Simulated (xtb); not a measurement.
xtb input (GFN2-xTB):

```bash
xtb mol.xyz --gfn 2 --ohess tight --chrg -1 --uhf 0
```
mol.xyz:
```
17

C      2.61373864     0.22326060     0.61875876
C      1.37642511     0.61672120    -0.09973320
C      0.42515230    -0.60973493    -0.33536464
C     -0.78712494    -0.16395889    -1.10166644
C     -2.01920703    -0.12281386    -0.68136586
C     -2.53997040    -0.39898003     0.75612260
H      3.29652485     1.07356166     0.84374843
H      2.42191536    -0.20572865     1.61352713
H      3.22223573    -0.50669152     0.08944070
H      0.81844079     1.43669879     0.49354650
H      1.66007459     1.08446896    -1.05015286
H      0.99591748    -1.32623446    -0.93723968
H     -0.60179172     0.09259661    -2.16124332
H     -2.81150016     0.14158989    -1.31842168
H     -1.73029993    -0.54283821     1.43163200
H     -3.11019232     0.47608958     1.08910648
H     -3.20443494    -1.27096449     0.77459955
```

Output:

```
           -------------------------------------------------
          |                Calculation Setup                |
           -------------------------------------------------

           -------------------------------------------------
          |                 G F N 2 - x T B                 |
           -------------------------------------------------

        Reference                      10.1021/acs.jctc.8b01176
      * Hamiltonian:
        H0-scaling (s, p, d)           1.850000    2.230000    2.230000
        zeta-weighting                 0.500000
      * Dispersion:
        s8                             2.700000
        a1                             0.520000
        a2                             5.000000
        s9                             5.000000
      * Repulsion:
        kExp                           1.500000    1.000000
        rExp                           1.000000
      * Coulomb:
        alpha                          2.000000
        third order                    shell-resolved
        anisotropic                    true
        a3                             3.000000
        a5                             4.000000
        cn-shift                       1.200000
        cn-exp                         4.000000
        max-rad                        5.000000

          ...................................................
          :                      SETUP                      :
          :.................................................:
          :  # basis functions                  35          :
          :  # atomic orbitals                  35          :
          :  # shells                           23          :
          :  # electrons                        36          :
          :  max. iterations                   250          :
          :  Hamiltonian                  GFN2-xTB          :
          :  restarted?                      false          :
          :  GBSA solvation                  false          :
          :  PC potential                    false          :
          :  electronic temp.          300.0000000     K    :
          :  accuracy                    1.0000000          :
          :  -> integral cutoff          0.2500000E+02      :
          :  -> integral neglect         0.1000000E-07      :
          :  -> SCF convergence          0.1000000E-05 Eh   :
          :  -> wf. convergence          0.1000000E-03 e    :
          :  Broyden damping             0.4000000          :
          :  net charge                         -1          :
          :  unpaired electrons                  0          :
          ...................................................

 iter      E             dE          RMSdq      gap      omega  full diag
   1    -18.6587035 -0.186587E+02  0.402E+00    4.00       0.0  T
   2    -18.7880320 -0.129328E+00  0.232E+00    1.23       1.0  T
   3    -18.7921300 -0.409803E-02  0.130E+00    1.53       1.0  T
   4    -18.7892888  0.284118E-02  0.784E-01    1.35       1.0  T
   5    -18.7946811 -0.539231E-02  0.102E-01    1.39       1.0  T
   6    -18.7947116 -0.305260E-04  0.490E-02    1.43       1.0  T
[...]
          |               Frequency Printout                |
           -------------------------------------------------
 projected vibrational frequencies (cm⁻¹)
eigval :       -0.00    -0.00    -0.00     0.00     0.00     0.00
Molecule has no symmetry elements
It seems to be the C1 point group
eigval :       82.76   102.42   143.00   200.21   259.35   271.77
eigval :      332.36   393.64   450.36   601.79   682.99   808.17
eigval :      868.49   887.11   930.32   993.93  1036.79  1055.56
eigval :     1074.64  1102.11  1220.62  1262.46  1316.23  1326.51
eigval :     1379.74  1390.14  1401.06  1461.81  1490.49  1510.79
eigval :     1520.23  1522.18  1543.95  1682.44  2702.22  2793.15
eigval :     2855.46  2885.00  2908.02  2914.79  2938.16  2941.57
eigval :     2962.33  2986.80  3017.79
 reduced masses (amu)
   1:  9.96   2: 10.26   3:  9.90   4: 10.09   5:  9.95   6:  9.01   7:  7.87   8:  8.12
   9:  4.15  10:  1.50  11:  8.56  12:  7.21  13:  8.14  14:  6.69  15:  5.28  16:  3.13
  17:  7.85  18:  4.38  19:  7.21  20:  2.80  21:  8.01  22:  8.50  23:  4.01  24:  4.85
  25:  6.14  26:  6.00  27:  5.75  28:  3.00  29:  3.36  30:  1.79  31:  2.91  32:  3.90
  33:  2.80  34:  7.56  35:  1.98  36:  1.59  37:  1.93  38:  1.61  39:  1.59  40: 11.35
  41:  1.73  42:  1.71  43:  1.71  44:  1.68  45:  1.72  46:  1.77  47:  1.62  48:  1.77
  49:  1.67  50:  1.76  51:  1.63
 IR intensities (km·mol⁻¹)
   1:  7.56   2:  9.03   3:  5.04   4:  8.15   5:  4.16   6:  5.29   7:  0.56   8:  0.71
   9:  0.40  10:  0.44  11: 20.92  12:  7.31  13:  4.81  14: 18.84  15:  7.04  16: 22.00
  17:  0.57  18:  8.03  19:  1.99  20:  9.54  21: 26.79  22: 13.15  23:  9.26  24:  3.54
  25:  2.19  26:  1.31  27:  9.16  28:  2.13  29: 92.36  30: 12.87  31:  4.38  32:  2.76
  33: 65.38  34: 12.69  35: 10.56  36:  0.70  37: 15.49  38:  1.35  39:  4.10  40:509.17
  41:252.34  42:227.00  43:142.02  44:151.58  45:215.39  46:343.65  47: 75.95  48:303.38
  49: 72.38  50:141.75  51: 51.70
 Raman intensities (Ä⁴*amu⁻¹)
   1:  0.00   2:  0.00   3:  0.00   4:  0.00   5:  0.00   6:  0.00   7:  0.00   8:  0.00
   9:  0.00  10:  0.00  11:  0.00  12:  0.00  13:  0.00  14:  0.00  15:  0.00  16:  0.00
  17:  0.00  18:  0.00  19:  0.00  20:  0.00  21:  0.00  22:  0.00  23:  0.00  24:  0.00
  25:  0.00  26:  0.00  27:  0.00  28:  0.00  29:  0.00  30:  0.00  31:  0.00  32:  0.00
  33:  0.00  34:  0.00  35:  0.00  36:  0.00  37:  0.00  38:  0.00  39:  0.00  40:  0.00
  41:  0.00  42:  0.00  43:  0.00  44:  0.00  45:  0.00  46:  0.00  47:  0.00  48:  0.00
  49:  0.00  50:  0.00  51:  0.00
 output can be read by thermo (or use thermo option).
 writing <g98.out> molden fake output.
 recommended (thermochemical) frequency scaling factor: 1.0
           -------------------------------------------------
          |             Thermodynamic Functions             |
           -------------------------------------------------

c1  symmetry found (for desy threshold:  0.10E+00) used in thermo

          ...................................................
          :                      SETUP                      :
          :.................................................:
          :  # frequencies                          45      :
          :  # imaginary freq.                       0      :
          :  linear?                             false      :
          :  only rotor calc.                    false      :
          :  symmetry                               c1      :
          :  rotational number                       1      :
          :  scaling factor                  1.0000000      :
          :  rotor cutoff                   50.0000000 cm⁻¹ :
          :  imag. cutoff                  -20.0000000 cm⁻¹ :
          :.................................................:

    mode    ω/cm⁻¹     T·S(HO)/kcal·mol⁻¹    T·S(FR)/kcal·mol⁻¹   T·S(vib)
   ------------------------------------------------------------------------
       1     82.76    -1.14020 ( 88.25%)    -0.90695 ( 11.75%)    -1.11278
       2    102.42    -1.01599 ( 94.63%)    -0.84387 (  5.37%)    -1.00674
       3    143.00    -0.82387 ( 98.53%)    -0.74507 (  1.47%)    -0.82271
       4    200.21    -0.63542 ( 99.61%)    -0.64544 (  0.39%)    -0.63545
       5    259.35    -0.49675 ( 99.86%)    -0.56879 (  0.14%)    -0.49685
       6    271.77    -0.47254 ( 99.89%)    -0.55494 (  0.11%)    -0.47264
Note: The following floating-point exceptions are signalling: IEEE_UNDERFLOW_FLAG IEEE_DENORMAL
normal termination of xtb
   ------------------------------------------------------------------------

   temp. (K)  partition function   enthalpy   heat capacity  entropy
                                   cal/mol     cal/K/mol   cal/K/mol   J/K/mol
 298.15  VIB   98.4                 3375.983     22.519     20.318
         ROT  0.187E+06              888.752      2.981     27.106
         INT  0.184E+08             4264.736     25.500     47.424
         TR   0.734E+27             1481.254      4.968     39.150
         TOT                        5745.9895    30.4683    86.5742   362.2266

       T/K    H(0)-H(T)+PV         H(T)/Eh          T*S/Eh         G(T)/Eh
   ------------------------------------------------------------------------
    298.15    0.915682E-02    0.155442E+00    0.411342E-01    0.114308E+00
   ------------------------------------------------------------------------

         :::::::::::::::::::::::::::::::::::::::::::::::::::::
         ::                  THERMODYNAMIC                  ::
         :::::::::::::::::::::::::::::::::::::::::::::::::::::
         :: total free energy         -18.436749844044 Eh   ::
         ::.................................................::
         :: total energy              -18.551057493659 Eh   ::
         :: zero point energy           0.146285041068 Eh   ::
         :: G(RRHO) w/o ZPVE           -0.031977391452 Eh   ::
         :: G(RRHO) contrib.            0.114307649615 Eh   ::
         :::::::::::::::::::::::::::::::::::::::::::::::::::::

optimized geometry written to: xtbopt.xyz

           -------------------------------------------------
          | TOTAL ENERGY              -18.551057493659 Eh   |
          | TOTAL ENTHALPY            -18.395615635517 Eh   |
          | TOTAL FREE ENERGY         -18.436749844044 Eh   |
          | GRADIENT NORM               0.000260719725 Eh/α |
          | HOMO-LUMO GAP               3.809858244982 eV   |
           -------------------------------------------------

------------------------------------------------------------------------
------------------------------------------------------------------------
 total:
 SCF:
 ANC optimizer:
 analytical hessian:
```

It need not be the lowest isomer of its formula. Whether it binds its extra electron was not tested at this geometry.
